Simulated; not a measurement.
Tetramethylammonium tetrafluoroborate, `C[N+](C)(C)C.F[B-](F)(F)F`. Total charge 0; singlet. Geometry PBE-D4/def2-SVP, basis def2-TZVP.

```csv
atom,x (Å),y (Å),z (Å)
C1,-1.1263,-0.4829,2.0025
N2,-0.4128,-0.1752,0.7250
C3,-1.1995,-0.7172,-0.4426
C4,0.9544,-0.8135,0.7417
C5,-0.2672,1.3187,0.5732
H6,-1.2564,-1.5769,2.0913
H7,-0.5261,-0.1078,2.8516
H8,-2.1146,0.0118,1.9954
H9,-2.2181,-0.2904,-0.4005
H10,-0.6867,-0.4136,-1.3758
H11,-1.2409,-1.8177,-0.3540
H12,1.5440,-0.3499,1.5529
H13,0.8264,-1.8950,0.9301
H14,1.4318,-0.6410,-0.2422
H15,0.2718,1.7052,1.4572
H16,-1.2786,1.7604,0.5161
H17,0.3047,1.5196,-0.3530
F18,1.3124,-0.8088,-2.2716
B19,1.4213,0.6023,-2.4910
F20,2.0849,1.1554,-1.3504
F21,2.0872,0.8880,-3.6599
F22,0.0884,1.1285,-2.4959
```

| run | HOMO (eV) | LUMO (eV) |
| --- | --- | --- |
| A | -7.23 | -1.46 |
| B | -8.20 | -0.36 |
| C | -6.91 | -1.19 |
| D | -9.02 | -0.35 |
| E | -7.41 | -0.65 |

Q: The runs used LDA (SPW92), PBE, PBE0, r2SCAN, r2SCANh. Estimate which is which.

A: A LDA (SPW92) (0 % exact exchange); B r2SCANh (10 % exact exchange); C PBE (0 % exact exchange); D PBE0 (25 % exact exchange); E r2SCAN (0 % exact exchange). Exact exchange lowers occupied and raises empty levels; among semilocal functionals meta-GGAs tend to open the gap a little, and such runs are hard to tell apart. The gap grows from 5.72 eV (PBE) to 8.67 eV (PBE0).

Cost: 5 timed runs behind this (inputs of 22 atoms) took 3.7 to 19 s of wall time each (median 14 s), on 4 threads of Arm Neoverse V2. Among them: PBE-D4/def2-TZVP single point, 6.5 s. Launch command: `dft run in.yaml --threads 4 --pin off --events-out ev --progress --plain --max-ram 6963MiB`. The hosts were shared, so the times are rough. The program was a development build.
